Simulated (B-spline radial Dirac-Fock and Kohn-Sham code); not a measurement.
Hs⁶⁺: non-radiative channels of the K vacancy

System: hassium as Hs⁶⁺ in the configuration [Rn] 5f14 6d2 (predicted ground configuration).

These are calculated numbers from a radial B-spline solver; the model is independent-particle radiative and Coulomb Auger rates from relativistic LDA hole-state orbitals, with Dirac-Fock energies. Kinetic energies are configuration averages from the vacuum level; the two-hole energies are estimated from single-hole states. The rates lack the Breit term, which in heavy atoms raises K-L1L1 and K-L1L2.

| transition | kinetic energy (eV) | width (meV) | share (%) |
| --- | --- | --- | --- |
| K-L1L1 | 102984.4 | 370 | 12.4 |
| K-L1L2 | 104036.3 | 685 | 22.9 |
| K-L1L3 | 112838.0 | 200 | 6.7 |
| K-L2L3 | 113812.2 | 399 | 13.4 |
| K-L3L3 | 122590.8 | 94.5 | 3.2 |
| K-L1M1 | 128720.6 | 155 | 5.2 |
| K-L1M2 | 129183.2 | 164 | 5.5 |
| K-L2M1 | 129758.5 | 115 | 3.9 |
| K-L1M3 | 131326.1 | 53.3 | 1.8 |
| K-L2M3 | 132372.8 | 91.3 | 3.1 |
| K-L1N1 | 135474.7 | 43.5 | 1.5 |
| K-L1N2 | 135702.8 | 46.3 | 1.6 |
| K-L2N1 | 136527.5 | 30.4 | 1.0 |
| K-L3M1 | 138490.4 | 31.2 | 1.0 |
| K-L3M2 | 138962.4 | 71.1 | 2.4 |
| K-L3M3 | 141107.4 | 43.0 | 1.4 |

The listed channels hold 87 % of the non-radiative rate. Summed by principal shells, of 2.99 eV in all: KLL 59.4 %, KLM 25.9 %, KLN 7.2 %, KMM 2.7 %, KLO 2.0 %, KMN 1.5 %.
